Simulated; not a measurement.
Program: an electronic-structure code. Geometries: PBE0-D4/def2-TZVP. ΔE: electronic, gas phase. CCSD(T)/CBS is the MP2 limit (def2-TZVPP, def2-QZVPP) plus CCSD(T) − MP2 in def2-TZVPP, frozen cores. This one scheme is used for every species. Functionals use def2-TZVPP. B3LYP here is the variant with VWN-RPA as its local correlation; programs differ in this. For Ge outer-core shells are correlated without core-valence functions, which leaves a few kJ/mol of doubt a bond. Scalar relativity is left out up to krypton. Each species was taken in one conformer, which may not be the lowest.

Consider the substitution at a C–Si bond: `N[SiH2][CH2][GeH3]` + H–F → `F[CH2][GeH3]` + `N[SiH3]`.

`N[SiH2][CH2][GeH3]`:

Z-matrix (Å, degrees):
```
Si
C 1 1.872
N 1 1.718 2 115.9
H 1 1.489 2 108.9 3 120.9
H 1 1.488 2 107.6 3 -119.6
Ge 2 1.957 1 113.2 3 48.6
H 2 1.095 1 109.2 3 169.5
H 2 1.094 1 110.6 3 -72.7
H 3 1.006 1 121.3 2 -77.1
H 3 1.006 1 121.5 2 73.7
H 6 1.540 2 111.1 1 165.3
H 6 1.539 2 110.2 1 -74.3
H 6 1.541 2 110.1 1 45.1
```

H–F:

Z-matrix (Å, degrees):
```
F
H 1 0.920
```

`F[CH2][GeH3]`:

```xyz
8

F     1.038    0.067   -1.667
C     0.979   -0.033   -0.286
Ge   -0.898    0.025    0.325
H     1.551    0.795    0.143
H     1.453   -0.973    0.011
H    -1.677   -1.146   -0.288
H    -0.910   -0.091    1.859
H    -1.537    1.356   -0.097
```

`N[SiH3]`:

Z-matrix (Å, degrees):
```
Si
N 1 1.720
H 1 1.486 2 107.9
H 1 1.494 2 116.0 3 -120.3
H 1 1.486 2 107.9 3 119.4
H 2 1.007 1 119.6 3 -168.6
H 2 1.007 1 119.6 3 49.2
```

```csv
level,ΔE (kcal/mol),difference from CCSD(T)/CBS
PBE-D4,26.8,-3.9
r2SCAN-D4,27.1,-3.6
PBE0-D4,28.5,-2.2
B3LYP-D4,25.8,-4.9
ωB97X-V,25.9,-4.8
ωB97M-V,27.5,-3.2
B2PLYP,26.0,-4.7
PBE,24.7,-6.0
r2SCAN,26.5,-4.2
PBE0,26.7,-4.0
B3LYP,22.5,-8.2
HF/def2-TZVPP,22.1,-8.6
MP2/def2-TZVPP,32.7,2.0
SCS-MP2/def2-TZVPP,29.1,-1.6
CCSD/def2-TZVPP,28.5,-2.2
CCSD(T)/def2-TZVPP,29.3,-1.4
HF/def2-QZVPP,22.0,-8.7
MP2/def2-QZVPP,33.4,2.7
SCS-MP2/def2-QZVPP,29.9,-0.8
HF/CBS(def2),22.0,-8.7
MP2/CBS(def2),34.0,3.3
CCSD/CBS(def2),29.9,-0.8
CCSD(T)/CBS,30.7,0
```

Largest T1 diagnostic among the species: 0.011.

From PBE to PBE0 (25 % exact exchange), in def2-TZVPP and without D4, ΔE moves by +1.9 kcal/mol. The D4 term adds +3.3 kcal/mol with B3LYP and +1.9 kcal/mol with PBE0; it sums over pairs of atoms, weighted by their polarisabilities, and B3LYP, whose exchange is more repulsive, gets the larger term.

CCSD(T)/CBS has its own doubt, a few kJ/mol and more with outer-core shells, so smaller differences from it don't rank the levels.

Wall-clock times of runs on species here (2 to 13 atoms): PBE-D4/def2-TZVPP single point (4 runs), 0.2 to 2.6 s each; B97M-V/def2-TZVPP single point (3 runs), 0.45 to 9 s each; r2SCAN-D4/def2-TZVPP single point (4 runs), 0.5 to 5.5 s each; PBE0-D4/def2-TZVP relaxation (4 runs), 0.76 to 55 s each; CCSD(T)/def2-QZVPP single point (2 runs), 0.75 to 49 s each; CCSD(T)/def2-TZVPP single point (4 runs), 0.25 s to 3.9 min each. They ran on 2 to 4 threads of Arm Neoverse V1 or Arm Neoverse V2 (where recorded). Some hosts were shared, so the times are rough. The program was a development build.
